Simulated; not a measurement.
The same path of CH$_{5}$ClFGa (9 atoms, charge 0, multiplicity 1) was run twice with different band settings.

Computed with an electronic-structure code, RKS PBE-D4/def2-SVP.

Relaxed end points:

```xyz
9
Properties=species:S:1:pos:R:3
Ga 0.029 -0.026 -0.053
Cl -0.171 0.173 2.220
H 1.515 0.223 -0.489
C -1.723 0.015 -0.931
H -2.360 -0.801 -0.536
H -2.218 0.982 -0.711
H -1.631 -0.097 -2.029
F 0.173 -2.112 0.672
H 0.070 -1.669 1.546
```

```xyz
9
Properties=species:S:1:pos:R:3
Ga 0.009 0.002 -0.013
Cl -0.215 0.046 2.265
H 1.478 0.361 -0.428
C -1.729 0.022 -0.917
H -2.461 -0.580 -0.345
H -2.103 1.065 -0.974
H -1.648 -0.376 -1.948
F 0.242 -2.117 0.575
H 0.111 -1.735 1.474
```

Common settings: spring 5.0 eV/Å²; optimiser quadratic models (default); start path through a guess of the saddle point; force threshold 0.05 eV/Å; iteration limit 60; end points relaxed.

| run | movable images | climbing image |
| --- | --- | --- |
| 1 | 7 | yes |
| 2 | 8 | no |

(1) What does each run give, and how far can it be trusted?

Answers

(1) Run 1: converged after 22 iterations, highest image 0.000 eV above the first end. The highest image is an end point: on this band no image between the ends rises above it.
Run 2: converged after 9 iterations, highest image 0.000 eV above the first end. The highest image is an end point: on this band no image between the ends rises above it.

Wall-clock times: PBE-D4/def2-SVP relaxation (2 runs, 9 atoms), 19 to 32 s each; PBE-D4/def2-SVP vibrational analysis, 59 s; PBE-D4/def2-SVP path search (2 runs, 9 atoms), 2.3 to 4.5 min each. They ran on 2 threads of Arm Neoverse V1. Each time covers all that its run computed. The hosts were shared with other jobs. The program was a development build.
